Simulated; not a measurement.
Reaction (formal exchange of groups at the Sn–O bond): `OC[O][SnH3]` + `C=C[SiH2]CN` → `C=C[SiH2][SnH3]` + `NCOCO`

Program: an electronic-structure code. Geometries: PBE0-D4/def2-TZVP. ΔE: electronic, gas phase. CCSD(T)/CBS adds triple-zeta CCSD(T) − MP2 to the extrapolated MP2 energy (def2 sets, frozen cores). DFT in def2-TZVPP. B3LYP here is the variant with VWN-RPA as its local correlation; programs differ in this. Elements past krypton have def2 core potentials. For Sn outer-core shells are correlated without core-valence functions, which leaves a few kJ/mol of doubt a bond. One conformer a species, not always the lowest.

```csv
level,ΔE (kcal/mol),difference from CCSD(T)/CBS
r2SCAN-D4,5.2,-1.4
B3LYP-D4,5.5,-1.1
ωB97X-V,5.3,-1.3
ωB97M-V,5.7,-0.9
PBE,3.4,-3.2
r2SCAN,5.2,-1.4
SCS-MP2/def2-QZVPP,8.1,1.5
HF/CBS(def2),6.1,-0.5
MP2/CBS(def2),7.9,1.3
CCSD/CBS(def2),6.5,-0.1
CCSD(T)/CBS,6.6,0
```

Largest T1 diagnostic among the species: 0.013.

CCSD(T)/CBS has its own doubt, a few kJ/mol and more with outer-core shells, so smaller differences from it don't rank the levels.

Wall times of runs on species here (10 to 14 atoms): PBE0-D4/def2-TZVPP single point (4 runs), 1.6 to 5.5 s each; PBE0-D4/def2-TZVP vibrational analysis, 6.5 min. They ran on 4 threads of various Arm Neoverse and Intel Xeon processors (where recorded). Some hosts were shared, so the times are rough. The program was a development build.
